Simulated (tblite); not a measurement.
Torsional barriers computed with GFN2-xTB (tblite), climbing-image nudged elastic band, gas phase; electronic energies of the top image counted from the start geometry. The bands met a force threshold of 0.05 eV/Å; their tops weren't refined or checked by frequencies and can lie a kcal/mol or more above the method's true saddle points. Atom numbers follow the mapped SMILES.

**Question.** Rank the forward barriers of these bands, lowest first.
A. `[O:1]=[C:2]([O-:3])[c:4]1[cH:5][cH:6][cH:7][c:8]([F:9])[cH:10]1` (charge -1): C10–C4–C2–O3 from 180° to 0°
B. `[NH2:1][SiH2:2][CH:3]1[CH2:4][CH2:5][CH2:6]1`: N1–Si2–C3–C4 from -62° to 59°
C. `[CH3:1][NH:2][Si@@H:3]1[CH2:4][C@H:5]1[CH3:6]`: C5–Si3–N2–C1 from -142° to -23°

**Answer.** A (1.2 kcal/mol), B (1.8 kcal/mol), C (2.2 kcal/mol).

```json
{"SMILES": "O=C([O-])c1cccc(F)c1", "ends of the turned bond": "substituted aromatic carbon / carboxylate carbon", "barrier (kcal/mol)": "1.2", "end above start (kcal/mol)": "0.0", "dihedral at top (°)": "-89", "bond at start (Å)": "1.571", "bond at top (Å)": "1.568", "Eyring rate at 298 K (s⁻¹)": "8 × 10^11"}
{"SMILES": "N[SiH2]C1CCC1", "ends of the turned bond": "SiH2 silicon / sp3 carbon bound to silicon", "barrier (kcal/mol)": "1.8", "end above start (kcal/mol)": "0.4", "dihedral at top (°)": "1", "bond at start (Å)": "1.895", "bond at top (Å)": "1.904", "Eyring rate at 298 K (s⁻¹)": "3 × 10^11"}
{"SMILES": "CN[Si@@H]1C[C@H]1C", "ends of the turned bond": "SiH silicon / silicon-bound nitrogen", "barrier (kcal/mol)": "2.2", "end above start (kcal/mol)": "1.1", "dihedral at top (°)": "-67", "bond at start (Å)": "1.717", "bond at top (Å)": "1.722", "Eyring rate at 298 K (s⁻¹)": "1 × 10^11"}
```

Rates take the electronic barrier for the free energy of activation. GFN2-xTB barriers can miss by several kcal/mol, and conformer orders can be wrong, so the ranking may change at better levels.

Time and hardware: 3 timed runs behind this (inputs of 14 to 17 atoms) needed 2.1 to 10 s of wall time each, on one thread of Arm Neoverse V2 or Intel Xeon Platinum 8581C (where recorded). Some hosts were shared with other jobs, which can slow a run.
